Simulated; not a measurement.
All-electron atom: the einsteinium ion Es34+ in [Kr] 4d10 4f14 5s2 5p3. Calculated with a radial shooting solver on a logarithmic mesh with Libxc functionals: scalar-relativistic Kohn-Sham, PBE, spin-polarised, spherical densities, finite nucleus; open shells are filled with parallel spins first (spin-orbit coupling, left out, can overturn this in heavy ions); Fermi nuclear charge, rms radius 5.85 fm (estimated from 0.836 A^(1/3) + 0.57 fm).

Normalised radial functions P(r) = r R(r), r in bohr:

r,5s up,5s down
0.0007532,0.1796,0.1803
0.000973,0.2087,0.2095
0.001267,0.2413,0.2422
0.001637,0.2742,0.2753
0.002114,0.3065,0.3077
0.002753,0.3357,0.3370
0.003556,0.3552,0.3565
0.00463,0.3586,0.3600
0.005981,0.3367,0.3379
0.007788,0.2769,0.2779
0.01006,0.1733,0.1739
0.0131,0.0156,0.0156
0.01692,-0.1763,-0.1770
0.02186,-0.3727,-0.3741
0.02846,-0.5125,-0.5144
0.03677,-0.4988,-0.5007
0.04788,-0.2569,-0.2578
0.06185,0.1753,0.1761
0.08053,0.6219,0.6243
0.104,0.7191,0.7217
0.1355,0.2272,0.2274
0.175,-0.5983,-0.6013
0.226,-1.0447,-1.0480
0.2943,-0.4719,-0.4706
0.3802,0.7776,0.7843
0.495,1.6537,1.6561
0.6395,1.4538,1.4485
0.8327,0.6796,0.6788
1.076,0.1709,0.1713
1.401,0.0185,0.0187
1.809,0.0008,0.0008

5s up: eigenvalue -1357.6 eV, 4 radial nodes at r = 0.0134, 0.0562, 0.146, 0.326 bohr, <r> = 0.539 bohr, 90 % of the charge inside 0.750 bohr. 5s down: eigenvalue -1349.5 eV, 4 radial nodes at r = 0.0134, 0.0562, 0.146, 0.326 bohr, <r> = 0.538 bohr, 90 % of the charge inside 0.750 bohr.

The calculation behind this needed 0.27 s of wall time on one thread (processor not recorded).
